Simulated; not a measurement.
Isolated molecules relaxed with PBE0-D4/def2-TZVP; ΔE leaves out vibrations. CCSD(T)/CBS is the MP2 limit (def2-TZVPP, def2-QZVPP) plus CCSD(T) − MP2 in def2-TZVPP, frozen cores. DFT in def2-TZVPP. For Ge outer-core shells are correlated without core-valence functions, which leaves a few kJ/mol of doubt a bond. Scalar relativity is left out up to krypton. One conformer a species, not always the lowest.

Consider the cleavage of the Si–Ge bond: `[SiH3][GeH2][B](Cl)Cl` + `C[O][Al]([OH])[OH]` → `C[O][Al]([OH])[O][SiH3]` + `Cl[B](Cl)[GeH3]`.

```csv
species,ωB97X-V energy (Eh)
`[SiH3][GeH2][B](Cl)Cl`,-3314.49514
`C[O][Al]([OH])[OH]`,-509.37762
`C[O][Al]([OH])[O][SiH3]`,-800.07727
`Cl[B](Cl)[GeH3]`,-3023.82786
```

(1) Work out ΔE.

Largest T1 diagnostic among the species: 0.013.

Results:

(1) ΔE = (-800.07727) + (-3023.82786) − (-3314.49514) − (-509.37762) = -0.03237 Eh = -20.3 kcal/mol. CCSD(T)/CBS gives -19.7 kcal/mol.

The D4 term adds +0.7 kcal/mol with B3LYP and +0.4 kcal/mol with PBE0; it sums over pairs of atoms, weighted by their polarisabilities, and B3LYP, whose exchange is more repulsive, gets the larger term. From PBE to PBE0 (25 % exact exchange), in def2-TZVPP and without D4, ΔE moves by −2.0 kcal/mol. In def2-TZVPP, CCSD(T) changes the Hartree–Fock value by +7.8 kcal/mol (the triples alone add +1.1 kcal/mol) and MP2 changes it by +7.4 kcal/mol.

B3LYP here is the variant with VWN-RPA as its local correlation; programs differ in this.

Wall times of runs on species here (7 to 13 atoms): PBE0-D4/def2-TZVPP single point (4 runs), 1.6 to 2.9 s each on 2 to 4 threads, plus one NVIDIA H100 GPU for 2 of the runs; PBE0-D4/def2-TZVP vibrational analysis (3 runs), 93 s to 1.9 min each on 2 to 4 threads, plus one NVIDIA H100 GPU for one of the runs. They ran on AMD EPYC 7R13 or Arm Neoverse V1 (where recorded). Some hosts and some GPUs were shared, and the program was a development build.
